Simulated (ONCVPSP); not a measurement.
Np: one change to an ONCV potential, before and after

- Element: neptunium
- Generator: ONCVPSP 4.0.1
- Type: optimised norm-conserving Vanderbilt (ONCV)
- Functional: LDA (Perdew-Wang 92)
- Relativity: scalar-relativistic
- Frozen core: [Xe] 4f14 5d10
- Valence charge: 15
- Reference configuration: 5f3.5 6s2 6p6 6d1.5 7s2
- Partial waves: 6s+7s: rc 2.60 bohr, ncon 4, nbas 8, qcut 6.1 1/bohr, 3 projectors, debl 3.9 Ha; 6p: rc 2.25 bohr, ncon 4, nbas 8, qcut 5.6 1/bohr, 2 projectors, debl 3.3 Ha; 6d: rc 3.35 bohr, ncon 4, nbas 9, qcut 3.8 1/bohr, 2 projectors, debl 2.2 Ha; 5f: rc 1.50 bohr, ncon 3, nbas 7, qcut 11.2 1/bohr, 2 projectors, debl 2.6 Ha
- Local potential: polynomial inside 1.15 bohr (lpopt 5, dvloc0 0 Ha)
- Core correction: Teter function, fcfact 4.75, rcfact 1.3

Change: all radii but the core radius scaled by about 1.26 (s 3.28, p 2.84, d 4.24, f 1.90 bohr); local potential polynomial inside 1.46 bohr (lpopt 5, dvloc0 0 Ha).

Cutoffs: the cutoffs (Ha) at which the residual kinetic energy of the hardest occupied pseudo-wave falls to 1 and 0.1 mHa per electron; they do not see the model core or the augmentation charge, which bear on the density cutoff. Errors are all-electron minus pseudo energies relative to the spin-unpolarised reference configuration.

What does the change do?

The potential gets softer (47 Ha and 53 Ha → 39 Ha and 45 Ha); the bound ghosts move from p, s to d; the lowest positive-energy flag moves from d at 75.3 eV to s at 7.6 eV; of the 4 tests that both files solve, the error grows in 1 and shrinks in 3 by more than 15 % and 0.3 meV (median size 30.7 → 22.7 meV). A larger radius leaves more room for a smooth pseudo-wave, so fewer plane waves are needed.

| quantity | base | changed |
| --- | --- | --- |
| cutoff, loose | 47 Ha | 39 Ha |
| cutoff, tight | 53 Ha | 45 Ha |
| loose cutoff by channel | s 10 Ha, p 11 Ha, d 4.9 Ha, f 47 Ha | s 7.0 Ha, p 5.3 Ha, d 4.4 Ha, f 39 Ha |
| bound ghosts | s, p | d |
| GHOST(+) flags under 300 eV | d at 75.3 eV | s at 7.6 eV, p at 87.6 eV |
| error for 5f4 6s2 6p6 6d1 7s2, meV [ΔE -1.32 eV] | -36 | -30 |
| error for 5f4 6s2 6p6 6d1 7s1, meV [ΔE 5.73 eV] | -32 | -23 |
| error for 5f4 6s2 6p6 6d1 7s0, meV [ΔE 18.28 eV] | -29 | -22 |
| error for 5f3 6s2 6p6 6d2 7s1, meV [ΔE 9.44 eV] | -3.0 | -4.9 |
| rms error of d²Exc/dni dnj with the model core, mHa | 1.97 | 2.09 |

 A true bound ghost makes a file unfit for plane-wave use even where its test errors are small: the radial tests pick states by their node count and pass the ghost by.

Time and hardware: of two timed runs behind this, the shorter took 7.5 s of wall time and the longer 8.6 s, on one thread (processor not recorded).
